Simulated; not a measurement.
C3H6F2Si can be A, `C[SiH2]C=C(F)F`, or B, `FC1(F)CC[SiH2]1`.

Isolated molecules relaxed with PBE0-D4/def2-TZVP; ΔE leaves out vibrations. CCSD(T)/CBS is the MP2 limit (def2-TZVPP, def2-QZVPP) plus CCSD(T) − MP2 in def2-TZVPP, frozen cores. DFT in def2-TZVPP. B3LYP here is the variant with VWN-RPA as its local correlation; programs differ in this. One conformer a species, not always the lowest.

Question: Which is lower in electronic energy at CCSD(T)/CBS, and by how much? (Estimate.)

Answer: Computed: A, by 33.4 kJ/mol.

Question: Give E(B) − E(A) in kJ/mol with B3LYP, MP2/def2-TZVPP, PBE0-D4, r2SCAN-D4, CCSD/def2-TZVPP, HF/def2-TZVPP, B3LYP-D4. (Best estimate.)

Answer: The calculation gave: B3LYP 49.8, MP2/def2-TZVPP 36.1, PBE0-D4 29.0, r2SCAN-D4 41.5, CCSD/def2-TZVPP 37.1, HF/def2-TZVPP 54.1, B3LYP-D4 46.3. None reverses the order clearly.

Largest T1 diagnostic: 0.012.

The D4 term adds −3.5 kJ/mol with B3LYP and −1.5 kJ/mol with PBE0; it sums over pairs of atoms, weighted by their polarisabilities, and B3LYP, whose exchange is more repulsive, gets the larger term. In def2-TZVPP, CCSD(T) changes the Hartree–Fock value by −16.6 kJ/mol (the triples alone add +0.4 kJ/mol) and MP2 changes it by −18.0 kJ/mol.

Wall times of runs on species here (12 atoms): PBE0-D4/def2-TZVPP single point (2 runs), 3.2 to 6 s each; CCSD(T)/def2-TZVPP single point (2 runs), 5.1 to 9.4 min each. They ran on 4 threads of Arm Neoverse N1 or Arm Neoverse V2. The hosts were shared with other jobs. The program was a development build.
